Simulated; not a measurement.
The gradient vanishes at this geometry of CH6Cl2Si2.

```xyz
11

Si     1.4979     0.7125     0.0540
C      0.0799    -0.4358    -0.5112
Si    -1.5740    -0.2968     0.4344
Cl     0.6629    -2.1431    -0.3319
Cl    -0.2599    -0.0572    -2.2517
H      1.0407     2.1274    -0.0875
H      2.6869     0.4505    -0.8053
H      1.8004     0.4157     1.4862
H     -2.5368    -1.2690    -0.1562
H     -2.0779     1.1024     0.2958
H     -1.3200    -0.6065     1.8732
```
Charge 0, spin multiplicity 1.

Question: Is this stationary point a minimum or a saddle point for PBE/def2-TZVP, restricted? Give the evidence from the Hessian.

Answer: Minimum. Harmonic wavenumbers (cm⁻¹): 129, 137, 152, 157, 195, 208, 244, 392, 540, 560, 592, 620, 698, 787, 846, 872, 896, 898, 906, 908, 911, 2168, 2174, 2182, 2188, 2199, 2201.
